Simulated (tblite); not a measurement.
**Question.** Write a Z-matrix for InChI=1S/C5H7N2O/c1-4(2)5-6-3-7-8-5/h4H,1-2H3 as optimised with GFN2-xTB. (Doublet state.)

**Answer.** 
Z-matrix in Å and degrees, rows numbered from 1:
```
C 
C   1  1.5295
C   2  1.5305  1  111.07
C   2  1.4837  1  109.39  3  -120.69
N   4  1.3066  2  127.17  1    58.48
C   5  1.3341  4  102.03  2   179.60
N   6  1.2858  5  116.52  4     0.02
O   4  1.3372  2  120.55  1  -121.92
H   1  1.0873  2  110.77  3  -179.09
H   1  1.0867  2  109.87  3   -58.97
H   1  1.0867  2  109.80  3    60.88
H   2  1.0952  1  110.09  3   121.91
H   3  1.0874  2  110.79  1   179.27
H   3  1.0868  2  109.75  1    59.27
H   3  1.0869  2  109.88  1   -60.60
```

C4 (carbon bonded to C, N and O) is planar (angles 127.2°, 120.6° and 112.3°, sum 360.0°, 0.00 Å off the plane of its three neighbours). Of the pairs four or more bonds apart, N5···H11 is among the closest relative to their van der Waals radii: 2.80 Å, 102 % of the sum of Bondi's values. The 5-membered ring C4–N5–C6–N7–O8 has internal angles of 102.0° to 116.5° (sum 540°, against 540° for a flat polygon); it is planar, 0.00 Å rms from its mean plane, widest ring torsion 0°. The 3 C–N bonds span 1.286 Å (C6–N7, aromatic) to 1.334 Å (N5–C6, aromatic), a spread of 0.048 Å.

The geometry is computed with GFN2-xTB (gas phase). This method treats the open shell by occupation alone, without spin polarisation.

Point group: near Cs, missed by 0.09 Å at most; the miss may be what the optimiser left on a soft mode. Its GFN2-xTB frequencies are all real (lowest 18 cm⁻¹). Torsions: C1–C2–C4–N5 58°.

The run took 0.24 s of wall time on one thread of an Arm Neoverse V2, shared host with 96 logical CPUs at a one-minute load of 48. That covers the optimisation of the geometry.

One conformer stands for the species.
